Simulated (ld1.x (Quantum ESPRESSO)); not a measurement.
indium TM: all-electron and pseudo phase curves

ld1.x (Quantum ESPRESSO) 7.5 input, shortened:

```
&input
   title='In', zed=49., rel=2, dft='PBE', iswitch=3,
   config='[Kr] 4d10 5s2 5p1', rel_dist='average'
 /
 &inputp
   pseudotype=2, tm=.true., lloc=1,
   nlcc=.false.
 /
2
5S  1  0   2.00   0.00  2.35  2.35  0.0
5P  2  1   1.00   0.00  3.20  3.20  0.0
 &test
   configts(1)='5s2 5p1'
 /
```

Open shells are filled in proportion to 2j + 1 (rel_dist='average').

The phase is arctan(r·u′/u) with u = r·R(r), unwrapped; energies in Ry, scanned from -3 to 5 Ry. A pole is an energy at which the radial function vanishes at the test radius. The pseudo phase is shifted by a multiple of π to meet the all-electron one at the reference energy, and phase errors are pseudo minus all-electron; the curves can meet again beyond the range given. Levels narrower than the energy grid can be missing from the lists of poles.

```csv
channel,radius (bohr),reference energy (Ry),"poles, all-electron","poles, pseudo",unbroken range about the reference energy with phases within 0.05 rad,phase error 1 Ry above the reference energy (rad)
s,3.50,-0.60,"-0.20, 3.94","-0.22, 0.79",below 0.1,-0.244
p1/2,3.50,-0.20,"0.54, 4.80","0.58, 4.06",not even at the reference energy,+0.009
p3/2,3.50,-0.18,"0.63, 4.97","0.58, 4.06",not even at the reference energy,-0.018
```

Phases in the s channel:

```
E (Ry)  all-electron  pseudo
 -3.00         1.386   1.385
 -2.52         1.362   1.362
 -2.04         1.326   1.325
 -1.56         1.255   1.253
 -1.08         1.024   1.018
 -0.60        -1.074  -1.074
 -0.12        -1.605  -1.621
  0.36        -1.747  -1.925
  0.84        -1.903  -4.748
  1.32        -2.321  -4.939
  1.80        -3.820  -5.200
  2.28        -4.410  -6.264
  2.76        -4.569  -7.384
  3.24        -4.645  -7.634
  3.72        -4.694  -7.732
  4.20        -4.732  -7.787
  4.68        -4.769  -7.824
```

Run time: the calculation behind this needed 2.2 s of wall time on one thread (processor not recorded).
